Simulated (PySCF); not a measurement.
CH5AlFNO (SMILES C[O][Al]([NH2])[F]), singlet, geometry from GFN2-xTB (such geometries of metal compounds can be far from the true shape).

PySCF was given this input:
```python
from pyscf import gto, scf, mp

mol = gto.M(
    atom='''
Al   -0.254968    0.312069    0.343889
F    -1.901797    0.417523    0.392550
O     0.407974   -0.695807   -0.767647
C     1.069980   -1.517006   -1.681673
H     1.078589   -2.547358   -1.317829
H     0.560190   -1.486454   -2.647790
H     2.101272   -1.179683   -1.813867
N     0.710405    1.271304    1.474773
H     0.318202    1.895763    2.160483
H     1.716005    1.272482    1.523299
''',
    basis='def2-svp',
    charge=0,
    spin=0,
    verbose=4,
    max_memory=1800,
)

mf = scf.RHF(mol)
mf.kernel()

pt = mp.MP2(mf, frozen=9)
pt.kernel()
print('E(MP2) = %.10f' % pt.e_tot)
```

Q: What does this run give for the number of basis functions, SCF-reference HOMO energy, nuclear repulsion energy, MP2 correlation energy, SCF-reference Mulliken (on the basis functions themselves) charges in atom order?

A: 
number of basis functions: 99
SCF-reference HOMO energy: -10.89 eV
nuclear repulsion energy: 224.3917 Eh
MP2 correlation energy: -0.7388 Eh
SCF-reference Mulliken (on the basis functions themselves) charges in atom order: Al1 1.36, F2 -0.55, O3 -0.82, C4 0.31, H5 0.01, H6 0.02, H7 0.01, N8 -0.63, H9 0.15, H10 0.14
